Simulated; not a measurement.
Reactions of CH5AlSeSi, SMILES `[SeH][SiH]1[CH2][AlH]1`.

Program: an electronic-structure code. Geometries: PBE0-D4/def2-TZVP. ΔE: electronic, gas phase. CCSD(T)/CBS adds triple-zeta CCSD(T) − MP2 to the extrapolated MP2 energy (def2 sets, frozen cores). This one scheme is used for every species. DFT in def2-TZVPP. For Se outer-core shells are correlated without core-valence functions, which leaves a few kJ/mol of doubt a bond. Scalar relativity is left out up to krypton. One conformer a species, not always the lowest.

```csv
reaction,CCSD(T)/CBS(def2) (kcal/mol)
`[SeH][SiH]1[CH2][AlH]1` + `C=CN=C` → `C=C/N=C\[SeH]` + `[CH2]1[AlH][SiH2]1`,23.4
`[SeH][SiH]1[CH2][AlH]1` + `C=CCl` → `C=C(Cl)[SeH]` + `[CH2]1[AlH][SiH2]1`,?
`[SeH][SiH]1[CH2][AlH]1` + `CO[SiH2]F` → `CO[SiH](F)[SeH]` + `[CH2]1[AlH][SiH2]1`,?
`[SeH][SiH]1[CH2][AlH]1` + `FC1O[SiH2]1` → `FC1([SeH])O[SiH2]1` + `[CH2]1[AlH][SiH2]1`,27.0
`[SeH][SiH]1[CH2][AlH]1` + `N[SiH](O)S` → `N[Si](O)(S)[SeH]` + `[CH2]1[AlH][SiH2]1`,-0.1
`[SeH][SiH]1[CH2][AlH]1` + PH₃ → `P[SeH]` + `[CH2]1[AlH][SiH2]1`,13.5
```

(1) Fill in the missing values. (An estimate is asked.)

Largest T1 diagnostic: 0.015, for `FC1O[SiH2]1`.

Answers

(1) The program gave: `[SeH][SiH]1[CH2][AlH]1` + `C=CCl` → `C=C(Cl)[SeH]` + `[CH2]1[AlH][SiH2]1`: +28.0 kcal/mol; `[SeH][SiH]1[CH2][AlH]1` + `CO[SiH2]F` → `CO[SiH](F)[SeH]` + `[CH2]1[AlH][SiH2]1`: +1.6 kcal/mol.

Wall-clock times of runs on species here (4 to 10 atoms): PBE0-D4/def2-TZVPP single point (14 runs), 0.6 to 4.2 s each; CCSD(T)/def2-TZVPP single point (14 runs), 1 s to 3.8 min each. They ran on 2 to 4 threads of various Arm Neoverse and Intel Xeon processors (where recorded). Some hosts were shared with other jobs. The program was a development build.
